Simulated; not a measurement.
A set of 12 reactions (hydrogenolysis), with CCSD(T)/CBS values in kJ/mol:

```json
{"reaction": "`O[SiH2]N[Si](O)(F)F` + H₂ → `O[SiH2]N[SiH](O)F` + H–F", "ΔE": "138.3"}
{"reaction": "`C[SiH2][AsH]O` + H₂ → `O[AsH2]` + `C[SiH3]`", "ΔE": "8.4"}
{"reaction": "`OB(F)O[SiH3]` + H₂ → `OBF` + `O[SiH3]`", "ΔE": "106.5"}
{"reaction": "`C#CB[SiH2]C` + H₂ → `BC#C` + `C[SiH3]`", "ΔE": "-33.7"}
{"reaction": "`F[SiH2][SiH2]F` + H₂ → `F[SiH2][SiH3]` + H–F", "ΔE": "94.1"}
{"reaction": "`C[SiH2]CB(F)F` + H₂ → `CB(F)F` + `C[SiH3]`", "ΔE": "-11.2"}
{"reaction": "`FC1=N[SiH]1F` + H₂ → `FC1=N[SiH2]1` + H–F", "ΔE": "116.1"}
{"reaction": "`CCC(CC)CC` + H₂ → `CCC(C)CC` + CH₄", "ΔE": "-68.9"}
{"reaction": "`C#CC(=C)O` + H₂ → `C#CC=C` + H₂O", "ΔE": "-88.0"}
{"reaction": "`C[Si](C)(C)Cl` + H₂ → `C[SiH](C)C` + HCl", "ΔE": "97.8"}
{"reaction": "`O[C]1(S)[NH][GeH2]1` + H₂ → `S[CH]1[NH][GeH2]1` + H₂O", "ΔE": "-80.5"}
{"reaction": "`F[Si]1(Br)BC1` + H₂ → `F[SiH]1BC1` + HBr", "ΔE": "82.3"}
```

Program: an electronic-structure code. Geometries: PBE0-D4/def2-TZVP. ΔE: electronic, gas phase. CCSD(T)/CBS is the MP2 limit (def2-TZVPP, def2-QZVPP) plus CCSD(T) − MP2 in def2-TZVPP, frozen cores. This one scheme is used for every species. DFT in def2-TZVPP. B3LYP here is the variant with VWN-RPA as its local correlation; programs differ in this. For As, Br, Ge outer-core shells are correlated without core-valence functions, which leaves a few kJ/mol of doubt a bond. Scalar relativity is left out up to krypton. Each species was taken in one conformer, which may not be the lowest.

(1) Give the mean, mean absolute and largest difference (level minus CCSD(T)/CBS, kJ/mol) for: r2SCAN-D4, ωB97M-V, PBE, r2SCAN, B3LYP, HF/def2-TZVPP, MP2/def2-TZVPP, CCSD/def2-TZVPP, CCSD(T)/def2-TZVPP, HF/def2-QZVPP, MP2/def2-QZVPP, SCS-MP2/def2-QZVPP, MP2/CBS(def2), CCSD/CBS(def2). (An estimate is asked.)

The largest T1 diagnostic in the set is 0.016, for `FC1=N[SiH2]1` (customary mark 0.02).

CCSD(T)/CBS is a level of theory with its own doubt, and the functionals carry their triple-zeta basis error, so these figures describe this set and don't rank the functionals.

Results:

(1) The calculation gave: 
| level | mean | mean absolute | largest |
| --- | --- | --- | --- |
| r2SCAN-D4 | 6.8 | 7.4 | 17.7 |
| ωB97M-V | 1.8 | 3.8 | 9.6 |
| PBE | -1.7 | 7.4 | 16.4 |
| r2SCAN | 5.4 | 6.4 | 16.9 |
| B3LYP | -6.1 | 8.3 | -16.5 |
| HF/def2-TZVPP | -14.3 | 16.1 | -33.9 |
| MP2/def2-TZVPP | 3.0 | 3.3 | 6.3 |
| CCSD/def2-TZVPP | -5.2 | 5.2 | -10.8 |
| CCSD(T)/def2-TZVPP | -1.5 | 2.7 | -5.8 |
| HF/def2-QZVPP | -14.1 | 16.8 | -35.1 |
| MP2/def2-QZVPP | 3.9 | 4.0 | 9.0 |
| SCS-MP2/def2-QZVPP | -0.4 | 2.7 | -7.7 |
| MP2/CBS(def2) | 4.5 | 4.5 | 11.4 |
| CCSD/CBS(def2) | -3.7 | 3.7 | -5.9 |

Wall-clock times of runs on species here (2 to 23 atoms): PBE0-D4/def2-TZVPP single point (32 runs), 0.05 to 14 s each on 2 to 4 threads, plus one NVIDIA H100 GPU for 5 of the runs; B97M-V/def2-TZVPP single point (22 runs), 0.15 to 19 s each on 2 to 4 threads, plus one NVIDIA H100 GPU for one of the runs; MP2/def2-QZVPP single point (23 runs), 3.2 s to 19 min each on 2 to 4 threads, plus one NVIDIA H100 GPU for 5 of the runs; PBE0-D4/def2-TZVP vibrational analysis (20 runs), 0.15 s to 4.7 min each on 2 to 4 threads. They ran on various AMD EPYC, Arm Neoverse and Intel Xeon processors (where recorded). Some hosts and some GPUs were shared, and the program was a development build.
